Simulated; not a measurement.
Task: Charge is removed step by step from the 7s1/2 level of neutral moscovium, starting from [Rn] 5f14 6d10 7s2 7p3. Method: Dirac Kohn-Sham, BLYP, spin-unpolarised, spherical densities, finite nucleus; open shells are shared between the two j in proportion to 2j + 1; Fermi nuclear charge, rms radius 6.1 fm (estimated from 0.836 A^(1/3) + 0.57 fm); computed with a radial shooting solver on a logarithmic mesh with Libxc functionals. At the starting occupation the eigenvalue is -17.916 eV. Estimate the energy to remove one whole electron from this level, the eigenvalue at the end, and how far E(n) bends from a straight line.

Result: Delta-SCF 22.237 eV; final eigenvalue -26.772 eV; the deviation from the straight line is -1.110 eV at 0.5 electron removed, the largest on the grid computed. Slater's transition state (half an electron removed) gives 22.184 eV. Integrating minus the eigenvalue over the occupation (Janak's theorem) gives 22.237 eV. The mean slope of the eigenvalue, de/dn, is 8.86 eV per electron.

Timing: 11 timed runs behind this took 0.23 to 0.24 s of wall time each (median 0.23 s), on one thread (processor not recorded).
